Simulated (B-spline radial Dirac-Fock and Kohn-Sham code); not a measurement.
## Atomic SCF run for Ac

ΔSCF core binding energies without Breit or QED terms, calculated with a radial finite-basis atomic code. Keys: rel is the Hamiltonian (dirac, or spin-free x2c and nr, where L3 and M5 stand for the whole 2p and 3d shells), method is hf or an exchange,correlation pair (spin-unpolarised, also for the hole states), nuc the nuclear model, radius_factor scales its radius, rmax is the box in bohr, h the logarithmic mesh step, order the B-spline order, points the quadrature points per cell, c_factor scales the speed of light, and damp, ndamp, maxit and tol steer the iteration. The run stops when the commutator error falls below 10·tol·max(1, Z/10), or the numerical noise floor, and the energy has settled to about 1e-8 Ha; the virial ratio is −V/T.

Input (task.json):

```json
{"items": [{"Z": 89, "q": 0, "cfg": [[1, 0, 2], [2, 0, 2], [2, 1, 6], [3, 0, 2], [3, 1, 6], [3, 2, 10], [4, 0, 2], [4, 1, 6], [4, 2, 10], [4, 3, 14], [5, 0, 2], [5, 1, 6], [5, 2, 10], [6, 0, 2], [6, 1, 6], [6, 2, 1], [7, 0, 2]], "A": 227, "rrms": 5.6697, "do": "settings", "holes": ["K", "L3", "M5"],
  "settings": [{"rel": "dirac", "method": "hf", "nuc": "fermi", "radius_factor": 1.0, "rmax": 45.0, "h": 0.5, "order": 8, "points": 10, "c_factor": 1.0, "maxit": 60, "damp": 0.5, "ndamp": 3, "tol": 1e-08}]}]}
```

Command: `python xray2_run.py task.json out`

Ground-state iterations:

```
iter   energy (Ha)        error
   1   -25759.25304454  4.76e+00
   2   -25760.87445136  2.26e-01
   3   -25761.01194589  7.89e-02
   4   -25761.02750705  3.34e-02
   5   -25761.02998147  6.75e-03
   6   -25761.03025477  1.34e-03
   7   -25761.03027361  3.67e-04
   8   -25761.03027722  9.42e-05
   9   -25761.03027742  2.67e-05
  10   -25761.03027745  6.14e-06
  11   -25761.03027746  6.26e-07
```

The ground state converged in 11 iterations, with total energy -25761.03028 Ha, virial ratio 1.83171 and highest orbital energy -4.73 eV. ΔSCF binding energies: K (1s) 107416.9 eV, L3 (2p3/2) 15932.1 eV, M5 (3d5/2) 3235.6 eV.
